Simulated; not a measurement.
Am86+, 9 electrons, occupied as [He] 2s2 2p5.

All-electron calculation, scalar-relativistic Kohn-Sham, PBE, spin-unpolarised, spherical densities, point nucleus. Program: a radial shooting solver on a logarithmic mesh with Libxc functionals.

Energy parts (eV):
| part | energy |
|---|---|
| total | -502969.57 |
| kinetic | 646443.27 |
| electron-nucleus | -1169963.90 |
| Hartree | 25293.55 |
| exchange-correlation | -4742.50 |

Orbitals (lengths in bohr, moments of r in powers of bohr):
1s: occ. 2; eigenvalue (eV) -135352.2; <r^4> 1.627e-07
2s: occ. 2; eigenvalue (eV) -32780.90; <r^4> 0.00002038
2p: occ. 5; eigenvalue (eV) -28553.87; <r^4> 0.00001860
3s: occ. 0; eigenvalue (eV) -13576.65; <r^4> 0.0005361
3p: occ. 0; eigenvalue (eV) -12350.70; <r^4> 0.0005907

The highest occupied level is 2p at -28554 eV. The density falls to 0.001 e/bohr^3 at r = 0.24 bohr.

The calculation behind this took 0.08 s (wall time) on one thread (processor not recorded).
